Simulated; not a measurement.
Results of a calculation; reference values are marked as such.
Os2+, configuration [Kr] 4d10 4f14 5s2 5p5.75 5d6 5f0.25 (fractional occupations, a model configuration).

Code: a radial shooting solver on a logarithmic mesh with Libxc functionals. Model: scalar-relativistic Kohn-Sham, XLYP, spin-polarised, spherical densities, point nucleus; open shells are filled with parallel spins first (spin-orbit coupling, left out, can overturn this in heavy ions).

Energy parts (eV):
part                       energy
total                  -469514.78
kinetic                 520551.89
electron-nucleus      -1162262.69
Hartree                 181438.22
exchange-correlation     -9242.19

Orbitals (lengths in bohr, moments of r in powers of bohr; <r^-3> diverges for s and p1/2):
| orbital | occ. | eigenvalue (eV) | <r^-3> | <r^4> |
|---|---|---|---|---|
| 1s up | 1 | -73913.04 | - | 5.115e-07 |
| 1s down | 1 | -73913.01 | - | 5.115e-07 |
| 2s up | 1 | -12888.91 | - | 0.00007617 |
| 2s down | 1 | -12888.66 | - | 0.00007617 |
| 2p up | 3 | -11224.38 | 21910 | 0.00006061 |
| 2p down | 3 | -11224.16 | 21910 | 0.00006061 |
| 3s up | 1 | -3014.307 | - | 0.002781 |
| 3s down | 1 | -3014.210 | - | 0.002781 |
| 3p up | 3 | -2525.705 | 4937 | 0.003018 |
| 3p down | 3 | -2525.595 | 4937 | 0.003018 |
| 3d up | 5 | -1980.273 | 626.1 | 0.002326 |
| 3d down | 5 | -1980.087 | 626.0 | 0.002326 |
| 4s up | 1 | -651.5171 | - | 0.06411 |
| 4s down | 1 | -651.2501 | - | 0.06410 |
| 4p up | 3 | -491.2850 | 1164 | 0.08564 |
| 4p down | 3 | -491.0328 | 1163 | 0.08555 |
| 4d up | 5 | -292.5171 | 127.3 | 0.1230 |
| 4d down | 5 | -292.2227 | 127.3 | 0.1225 |
| 5s up | 1 | -111.9262 | - | 1.889 |
| 5s down | 1 | -109.8803 | - | 1.853 |
| 4f up | 7 | -71.7360 | 22.90 | 0.3264 |
| 5p up | 3 | -71.2609 | 180.1 | 3.596 |
| 4f down | 7 | -71.2426 | 23.03 | 0.3139 |
| 5p down | 2.75 | -68.7563 | 183.8 | 3.564 |
| 5d up | 5 | -25.8079 | 10.58 | 17.96 |
| 5d down | 1 | -23.2074 | 10.29 | 21.09 |
| 6s up | 0 | -22.7315 | - | 79.90 |
| 6s down | 0 | -21.3960 | - | 91.85 |
| 6p up | 0 | -15.2105 | 20.94 | 203.3 |
| 6p down | 0 | -14.5261 | 18.24 | 226.0 |
| 5f up | 0.25 | -5.2673 | 0.04753 | 2771 |

The highest occupied level is 5f up at -5.267 eV. The configuration is held as typed, so some empty levels lie below it. Summed over all electrons, <r^2> = 51.69 bohr^2, which gives a Langevin (diamagnetic) susceptibility term of -40.9 x 10^-6 cm^3/mol. The density falls to 0.001 e/bohr^3 at r = 3.69 bohr.

Timing: the run behind this needed 0.36 s on one thread of AMD EPYC 7R43. The host was shared with other jobs.
